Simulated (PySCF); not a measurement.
**Spectroscopy problems**

[PySCF 2.14.0 with density-fitted response routines: shielding tensors at PBE0/pcSseg-1 (GIAO); coordinates at the GFN2-xTB level; in vacuum; one conformer; non-relativistic; equivalent nuclei averaged]

References, each an isolated molecule treated in the same way: ¹H and ¹³C vs TMS. Where no couplings were computed, multiplicities follow the n + 1 count of equivalent neighbours, and m marks all less simple cases (inequivalent or close neighbours, rings, F or P nearby). Shifts are as computed. Against solution values, carbons near 30 ppm lie about +3 ppm off and those near 130 ppm about +5 ppm. Of 1309 compounds with measured shifts, 239 miss one by over three times the rms of a fit or turn the order of signals round; such compounds aren't used in these exercises. OH and NH positions are gas-phase values without hydrogen bonding to other molecules.

**Question.** C$_{5}$H$_{11}$NSi. ¹H NMR (400 MHz, computed): δ 4.60 (s, 3H), 2.96 (s, 3H), 2.35 (m, 1H), 1.37 (m, 2H), 0.50 (m, 2H). ¹³C{¹H} NMR (computed): δ 42.2 (CH3), 33.9 (C), 32.6 (CH2), 8.2 (CH). Give a structure.

**Answer.** `InChI=1S/C5H11NSi/c1-6(7)5-2-4(5)3-5/h4H,2-3H2,1,7H3/t4-,5-`. The formula gives 2 degrees of unsaturation (2 rings in the answer). 4 carbon signals for 5 carbons: some carbons are equivalent by symmetry or fast rotation. Carbon types of the structure: 1 × C, 1 × CH, 2 × CH2, 1 × CH3, leaving 3 H on heteroatoms. δC 42.2: methyl carbon bonded to N; pulled downfield by the heteroatom. δC 33.9, 32.6, 8.2: three-membered-ring carbon. δH 2.96: hydrogen on a methyl carbon bonded to N; its carbon carries N, an electronegative neighbour. δH 2.35, 1.37, 0.50: hydrogen on a three-membered-ring carbon.

This is the structure that produced the data.

**Question.** C$_{5}$H$_{11}$NSi. ¹H NMR (500 MHz, computed): δ 5.85 (d, 1H), 3.90 (m, 1H), 3.80 (m, 1H), 3.76 (m, 3H), 3.61 (m, 1H), 1.92 (s, 3H), 1.38 (br s, 1H). ¹³C{¹H} NMR (computed): δ 145.7 (C), 134.5 (CH), 61.8 (CH2), 58.1 (CH), 16.8 (CH3). Identify the compound.

**Answer.** SMILES CC1=C[C@@H]([SiH3])NC1. The formula gives 2 degrees of unsaturation (1 ring in the answer). 5 carbon signals for 5 carbons: no two carbons are equivalent. Carbon types of the structure: 1 × C, 2 × CH, 1 × CH2, 1 × CH3, leaving 4 H on heteroatoms. δC 145.7: fully substituted alkene carbon; an sp2 carbon of a C=C bond. δC 134.5: alkene CH; an sp2 carbon of a C=C bond. δC 61.8: allylic sp3 CH2 bonded to N; deshielded by the electronegative neighbour. δH 1.92: hydrogen on an allylic methyl carbon; allylic position.

The shifts were computed for this structure.

**Question.** CH$_{11}$ClSi$_{4}$. ¹H NMR (400 MHz, computed): δ 3.65 (s, 3H), 3.65 (m, 3H), 3.56 (m, 1H), 3.39 (m, 1H), 0.66 (s, 3H). ¹³C{¹H} NMR (computed): δ 8.1. Give a structure.

**Answer.** `InChI=1S/CH11ClSi4/c1-6(2,4)5-3/h5H2,1,3-4H3/t6-/m1/s1`. The formula gives 0 degrees of unsaturation. Carbon types of the structure: 1 × CH3, leaving 8 H on heteroatoms. δC 8.1: methyl carbon bonded to Si; an electropositive neighbour leaves it electron-rich and shielded. δH 3.65, 3.65: hydrogen on a silicon bonded to Si. δH 3.56, 3.39: hydrogen on a silicon bonded to 2 Si. δH 0.66: hydrogen on a methyl carbon bonded to Si; an electropositive neighbour shields it, as in TMS itself.

The data come from this structure; uniqueness wasn't tested.

Time and hardware: 3 timed runs behind this (PBE0/pcSseg-1 NMR shielding; inputs of 17 to 18 atoms) took 23 to 59 s of wall time each, on one thread of various Arm Neoverse and Intel Xeon processors. The hosts were shared with other jobs, which can slow a run.
